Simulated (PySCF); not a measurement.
Isomers of C3H12AsB, mass 134.025 u with the commonest isotopes. Theory: PySCF 2.14.0, PBE0-D3(BJ)/def2-SVP geometry optimisation, gas phase. One conformer each, none proved a minimum here; rigid rotors.

Question: Order these by radius of gyration √(Σ m r²/M), smallest first.
A. `[BH3-:1][AsH2+:2][CH:3]([CH3:4])[CH3:5]` with B1–As2–C3–C4 55°
B. `[BH3-:1][AsH2+:2][CH2:3][CH2:4][CH3:5]` with B1–As2–C3–C4 180°, As2–C3–C4–C5 180°
C. `[CH3:1][CH2:2][CH2:3][BH2-:4][AsH3+:5]` with C1–C2–C3–B4 -64°, C2–C3–B4–As5 82°
D. `CB(C)(C)<-[AsH3]` (B(AsH3)Me3)

Answer: A (1.565 Å), D (1.633 Å), C (1.778 Å), B (1.829 Å).

Question: Order these by rotational constant B, smallest first.
A. `[BH3-:1][AsH2+:2][CH:3]([CH3:4])[CH3:5]` with B1–As2–C3–C4 55°
B. `[CH3:1][CH2:2][CH2:3][BH2-:4][AsH3+:5]` with C1–C2–C3–B4 -64°, C2–C3–B4–As5 82°
C. `[BH3-:1][AsH2+:2][CH2:3][CH2:4][CH3:5]` with B1–As2–C3–C4 180°, As2–C3–C4–C5 180°
D. `CB(C)(C)<-[AsH3]` (B(AsH3)Me3)

Answer: C (1236 MHz), B (1476 MHz), D (1745 MHz), A (2057 MHz).

Question: Order these by dipole moment, largest first.
A. `[BH3-:1][AsH2+:2][CH2:3][CH2:4][CH3:5]` with B1–As2–C3–C4 180°, As2–C3–C4–C5 180°
B. `[CH3:1][CH2:2][CH2:3][BH2-:4][AsH3+:5]` with C1–C2–C3–B4 -64°, C2–C3–B4–As5 82°
C. B(AsH3)Me3, `CB(C)(C)<-[AsH3]`
D. `[BH3-:1][AsH2+:2][CH:3]([CH3:4])[CH3:5]` with B1–As2–C3–C4 55°

Answer: A (5.02 D), D (4.84 D), B (3.37 D), C (2.80 D).

| SMILES | point group | Ia (u·Å²) | Ib (u·Å²) | Ic (u·Å²) | κ | μa (D) | μb (D) | μc (D) |
| --- | --- | --- | --- | --- | --- | --- | --- | --- |
| [BH3-][AsH2+]C(C)C | C1 | 97.58 | 245.73 | 313.08 | -0.75 | 4.30 | 2.18 | 0.49 |
| [BH3-][AsH2+]CCC | Cs | 48.60 | 409.00 | 438.63 | -0.98 | 4.53 | 2.17 | 0.00 |
| CCC[BH2-][AsH3+] | C1 | 96.49 | 342.32 | 408.31 | -0.88 | 2.31 | 2.29 | 0.89 |
| CB(C)(C)<-[AsH3] | C3v | 135.00 | 289.61 | 289.88 | -1.00 | 2.80 | 0.00 | 0.00 |

Cost: 4 timed runs behind this (PBE0-D3(BJ)/def2-SVP geometry optimisation; inputs of 17 atoms) needed 42 s to 1.8 min of wall time each, on one thread of Intel Xeon at 2.7 GHz (where recorded). Some hosts were shared with other jobs.
